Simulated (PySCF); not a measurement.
Species: C6H8Se.
Atom-mapped SMILES: `[CH:1]#[C:2][C@H:3]1[CH2:4][CH2:5][CH2:6][Se:7]1` (hydrogens: H8 on C1; H9 on C3; H10, H11 on C4; H12, H13 on C5; H14, H15 on C6)

Jobs on this species (15 atoms, 78 electrons) with PySCF (density fitting). Hardware of each: one thread, Intel Xeon Platinum 8259CL at 2.50 GHz (x86_64) (shared host). Times come from a shared host and carry two figures at best. Peak memory is the resident size of the whole Python process, interpreter and libraries included.

Task: Rank these jobs by wall time, shortest first.
A. PBE0/pcSseg-1; shieldings, ring-centre shieldings, charges and field gradients; 183 basis functions
B. KT2/pcSseg-1, start guess vsap; shieldings, ring-centre shieldings, charges and field gradients; 183 basis functions
C. PBE0/aug-cc-pVDZ, grid level 4, start guess huckel; spin–spin couplings from 14 perturbed nuclei, spin–dipole term left out; 246 basis functions

Result: A (35 s), B (71 s), C (2.4 min).

All jobs:

```csv
level and settings,work,basis functions,SCF cycles,wall time,peak memory
PBE0/pcSseg-1,"shieldings, ring-centre shieldings, charges and field gradients",183,12,35 s,0.83 GiB
PBE0/def2-SVPD,"6 singlets by full TDDFT, 2 Tamm–Dancoff triplets, polarisability",225,12,44 s,0.98 GiB
"KT2/pcSseg-1, start guess vsap","shieldings, ring-centre shieldings, charges and field gradients",183,15,71 s,0.83 GiB
"PBE0/aug-cc-pVDZ, grid level 4, start guess huckel","spin–spin couplings from 14 perturbed nuclei, spin–dipole term left out",246,14,2.4 min,1.1 GiB
```

Task: What do all jobs in the table cost together?

Result: About 4.9 min; the longest takes about 49 % of that, and about 4.1 times as long as the shortest.
